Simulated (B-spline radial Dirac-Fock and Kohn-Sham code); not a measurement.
## Neutral darmstadtium: differential elastic cross section for electrons at 749 eV

Model: relativistic (Dirac) partial waves in the static field of the Dirac-Fock atom with Furness-McCarthy exchange, without polarisation or absorption potentials. Program: a B-spline atomic structure program.

| θ (°) | dσ/dΩ (a₀²/sr) | Sherman function |
| --- | --- | --- |
| 0 | 120 | 0.000 |
| 0.5 | 119 | 0.000 |
| 1 | 117 | 0.000 |
| 2 | 110 | -0.001 |
| 4 | 87.2 | -0.001 |
| 8 | 38.2 | -0.003 |
| 12 | 13.3 | -0.002 |
| 16 | 5.29 | 0.013 |
| 24 | 2.45 | 0.052 |
| 32 | 1.25 | 0.031 |
| 45 | 0.170 | -0.340 |
| 60 | 0.658 | 0.129 |
| 75 | 0.121 | 0.522 |
| 90 | 0.253 | -0.344 |
| 105 | 0.407 | -0.183 |
| 120 | 0.00609 | -0.920 |
| 135 | 0.270 | 0.027 |
| 150 | 0.0454 | 0.011 |
| 165 | 0.430 | -0.017 |
| 180 | 1.24 | 0.000 |

The total elastic cross section is 12.0 a₀², the first transport cross section 3.26 a₀² and the second, weighted with (3/2) sin²θ, 4.07 a₀². The mean deflection is ⟨1 − cos θ⟩ = 0.272, and 13 % of the collisions scatter beyond 90°.

On this grid of angles the cross section has minima near 45°, 75°, 120°, 150°, from interference among the few low partial waves with large phase shifts.

Values without a named source are computed, but for edge energies of neutral atoms, which are taken from tables.
